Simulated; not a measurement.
The gradient vanishes at this geometry of BiH3 (point group D3h).

```xyz
4

Bi     0.0000     0.0000     0.0000
H      1.6855     0.0000     0.0000
H     -0.8428     1.4597     0.0000
H     -0.8428    -1.4597     0.0000
```
Charge 0, spin multiplicity 1.

Task: A frequency calculation with frozen-core MP2/def2-TZVP with def2 ECPs, restricted as run follows. What does it show?

Result: First-order saddle, 1419i cm⁻¹. Harmonic wavenumbers (cm⁻¹): 1419i, 629, 629, 2118, 2189, 2189. The lowest imaginary mode moves mainly H2, H3, H4. Stepping along it and relaxing lowers the energy by 59.2 kcal/mol: the bonds are kept, in a shape that is pyramidal, angles summing to 270° (that point against this one: Bi–H 1.77 against 1.69 Å; sorted bond angles differing by up to 30°), and the point group is then C3v (minimum). Spin–orbit coupling is left out, which matters for heavy atoms.
